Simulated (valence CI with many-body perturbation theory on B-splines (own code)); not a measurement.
## Lr XCVIII: electric-dipole lines

Computed by relativistic CI+MBPT: four valence electrons over a frozen Dirac-Fock core [He], a basis of 11 s, 11 p, 10 d, 8 f, 5 g, 2 h functions for each j, with the one-electron correlation potential Σ1, the two-electron term Σ2, the three-electron term Σ3, Breit, model QED; selected CI, second order for the rest, scaled by the run's own slope (own B-spline code, finite nucleus).

The last digits are not significant, and no measured levels were compared; by estimate large intervals hold to a few tenths of a per cent, small ones and those within an open d or f shell to about a per cent. Among the levels kept, up to 1200 cm⁻¹ of a level comes from second order outside the variational space, and about a tenth of that is noise between levels of different J, which matters for small intervals.

Lines 201 to 250 of 600 in falling wavelength, among levels below 289880 × 10³ cm⁻¹, chosen from the strongest by gf and those to the six lowest levels. Wavelengths and rates use the calculated energies. Electric multipoles are in the length gauge with retardation, E1 and E2 with the static RPA response of the core. Weak lines are less certain than strong ones. Lines between different terms over intervals too small for the method are left out, as are lines whose strength nearly cancels.

Levels are named by their leading jj configuration (3d3/2^4 stands for four electrons in 3d with j = 3/2), which in mixed levels can hold well under half, so a name can repeat and another be missing. Letters in brackets count levels of one name in rising energy.

```csv
λ vac (nm),Upper,Lower,A (s⁻¹),S (a.u.) with core polarisation,S without
0.2142,(2s^2 2p1/2 4p1/2) J=0,(2s^2 2p1/2 3d3/2) J=1,1.31e+14,6.36e-04,6.36e-04
0.2142,(2s^2 2p1/2 4p1/2) J=1,(2s^2 2p1/2 3d3/2) J=2,1.12e+14,1.64e-03,1.64e-03
0.2134,(2s 2p1/2^2 4s) J=1,(2s 2p1/2^2 3p3/2) J=1,6.04e+13,8.69e-04,8.69e-04
0.2129,(2s 2p1/2^2 4s) J=1,(2s 2p1/2^2 3p3/2) J=2,2.91e+14,4.15e-03,4.15e-03
0.2129,(2s^2 2p1/2 4s) J=0,(2s^2 2p1/2 3p3/2) J=1,3.64e+14,1.73e-03,1.73e-03
0.2128,(2s^2 2p1/2 4s) J=1,(2s^2 2p1/2 3p3/2) J=1,6.02e+13,8.58e-04,8.58e-04
0.2127,(2s 2p1/2^2 4s) J=0,(2s 2p1/2^2 3p3/2) J=1,3.64e+14,1.73e-03,1.73e-03
0.2127,(2s^2 2p1/2 4s) J=1,(2s^2 2p1/2 3p3/2) J=2,3.04e+14,4.33e-03,4.32e-03
0.2008,(2s 2p1/2^2 4p3/2) J=1,(2s 2p1/2^2 3d5/2) J=2,5.35e+13,6.42e-04,6.42e-04
0.2005,(2s^2 2p1/2 4p3/2) J=1,(2s^2 2p1/2 3d5/2) J=2,5.29e+13,6.31e-04,6.31e-04
0.2004,(2s^2 2p1/2 4p3/2) J=2,(2s^2 2p1/2 3d5/2) J=3,4.96e+13,9.86e-04,9.85e-04
0.2002,(2s 2p1/2^2 4p3/2) J=2,(2s 2p1/2^2 3d5/2) J=3,4.80e+13,9.51e-04,9.51e-04
0.1929,(2s 2p1/2^2 4f5/2) J=2,(2s 2p1/2^2 3d5/2) J=2,7.09e+13,1.26e-03,1.26e-03
0.1923,(2s^2 2p1/2 4f5/2) J=2,(2s^2 2p1/2 3d5/2) J=2,7.28e+13,1.28e-03,1.28e-03
0.1923,(2s^2 2p1/2 4f5/2) J=3,(2s^2 2p1/2 3d5/2) J=3,7.69e+13,1.89e-03,1.89e-03
0.1923,(2s 2p1/2^2 4f5/2) J=3,(2s 2p1/2^2 3d5/2) J=3,7.83e+13,1.92e-03,1.92e-03
0.1902,(2s^2 2p3/2^2) J=2,(2s 2p1/2^2 2p3/2) J=1,1.54e+12,2.61e-05,2.61e-05
0.1902,(2s 2p1/2^2 4f7/2) J=3,(2s 2p1/2^2 3d5/2) J=2,1.19e+15,2.83e-02,2.83e-02
0.1901,(2s 2p1/2 2p3/2 3p3/2) J=4,(2s 2p1/2^2 3d5/2) J=3,6.56e+13,2.00e-03,2.00e-03
0.1897,(2s^2 2p1/2 4f7/2) J=3,(2s^2 2p1/2 3d5/2) J=2,1.14e+15,2.68e-02,2.68e-02
0.1896,(2s^2 2p1/2 4f7/2) J=4,(2s^2 2p1/2 3d5/2) J=3,1.24e+15,3.76e-02,3.76e-02
0.1896,(2s^2 2p1/2 4f7/2) J=3,(2s^2 2p1/2 3d5/2) J=3,5.97e+13,1.40e-03,1.40e-03
0.1896,(2s 2p1/2^2 4f7/2) J=4,(2s 2p1/2^2 3d5/2) J=3,1.18e+15,3.58e-02,3.58e-02
0.1895,(2s 2p1/2^2 4f7/2) J=3,(2s 2p1/2^2 3d5/2) J=3,6.22e+13,1.46e-03,1.46e-03
0.1873,(2s^2 2p1/2 4f7/2) J=3,(2s 2p1/2^2 3p3/2) J=2,4.66e+13,1.06e-03,1.06e-03
0.1872,(2s^2 2p3/2^2) J=0,(2s 2p1/2^2 2p3/2) J=1,3.30e+12,1.07e-05,1.07e-05
0.1861,(2s^2 2p3/2^2) J=2,(2s 2p1/2^2 2p3/2) J=2,1.63e+12,2.60e-05,2.60e-05
0.1827,(2s 2p1/2^2 4d3/2) J=1,(2s 2p1/2^2 3p3/2) J=1,9.73e+13,8.78e-04,8.78e-04
0.1822,(2s 2p1/2^2 4d3/2) J=2,(2s 2p1/2^2 3p3/2) J=2,1.05e+14,1.56e-03,1.56e-03
0.1822,(2s^2 2p1/2 4d3/2) J=2,(2s^2 2p1/2 3p3/2) J=2,1.04e+14,1.56e-03,1.56e-03
0.1819,(2s^2 2p1/2 4d3/2) J=1,(2s^2 2p1/2 3p3/2) J=1,9.63e+13,8.59e-04,8.59e-04
0.1796,(2s^2 2p1/2 4f5/2) J=2,(2s^2 2p1/2 3d3/2) J=1,1.10e+15,1.57e-02,1.57e-02
0.1793,(2s 2p1/2^2 4f5/2) J=3,(2s 2p1/2^2 3d3/2) J=2,1.23e+15,2.46e-02,2.46e-02
0.1793,(2s 2p1/2^2 4f5/2) J=2,(2s 2p1/2^2 3d3/2) J=2,1.36e+14,1.94e-03,1.94e-03
0.1792,(2s 2p1/2^2 4f5/2) J=2,(2s 2p1/2^2 3d3/2) J=1,1.14e+15,1.61e-02,1.61e-02
0.1792,(2s 2p1/2^2 4d5/2) J=3,(2s^2 2p1/2 3d5/2) J=2,2.55e+13,5.06e-04,5.06e-04
0.1789,(2s^2 2p1/2 4f5/2) J=3,(2s^2 2p1/2 3d3/2) J=2,1.23e+15,2.43e-02,2.43e-02
0.1789,(2s^2 2p1/2 4f5/2) J=2,(2s^2 2p1/2 3d3/2) J=2,1.24e+14,1.75e-03,1.75e-03
0.1772,(2s 2p1/2^2 4d5/2) J=2,(2s 2p1/2^2 3p3/2) J=1,5.65e+14,7.77e-03,7.77e-03
0.1771,(2s 2p1/2^2 4d5/2) J=3,(2s 2p1/2^2 3p3/2) J=2,6.05e+14,1.16e-02,1.16e-02
0.1769,(2s^2 2p1/2 4d5/2) J=2,(2s^2 2p1/2 3p3/2) J=1,5.67e+14,7.75e-03,7.75e-03
0.1769,(2s^2 2p1/2 4d5/2) J=2,(2s^2 2p1/2 3p3/2) J=2,6.36e+13,8.68e-04,8.68e-04
0.1769,(2s^2 2p1/2 4d5/2) J=3,(2s^2 2p1/2 3p3/2) J=2,6.31e+14,1.21e-02,1.21e-02
0.1768,(2s 2p1/2^2 4d5/2) J=2,(2s 2p1/2^2 3p3/2) J=2,5.75e+13,7.85e-04,7.85e-04
0.1635,(2s 2p1/2 2p3/2^2) J=2 [a],(2s^2 2p1/2 2p3/2) J=2,1.59e+12,1.71e-05,1.72e-05
0.1632,(2s 2p1/2 2p3/2^2) J=2 [a],(2s^2 2p1/2 2p3/2) J=1,1.07e+14,1.15e-03,1.15e-03
0.1626,(2s 2p1/2 2p3/2^2) J=3,(2s^2 2p1/2 2p3/2) J=2,1.05e+14,1.55e-03,1.56e-03
0.1621,(2s 2p1/2 2p3/2 3p3/2) J=1 [b],(2s^2 2p1/2 3p3/2) J=2,4.96e+13,3.13e-04,3.13e-04
0.1619,(2s 2p1/2 2p3/2 3s) J=2 [b],(2s^2 2p1/2 3s) J=1,2.99e+13,3.12e-04,3.13e-04
0.1613,(2p1/2^2 2p3/2^2) J=2,(2s 2p1/2^2 2p3/2) J=1,3.18e+14,3.29e-03,3.29e-03
```

Timing: the calculation behind this took 81 s of wall time on one thread of Intel Xeon Platinum 8488C (Sapphire Rapids). The host was shared with other jobs, which can slow a run.
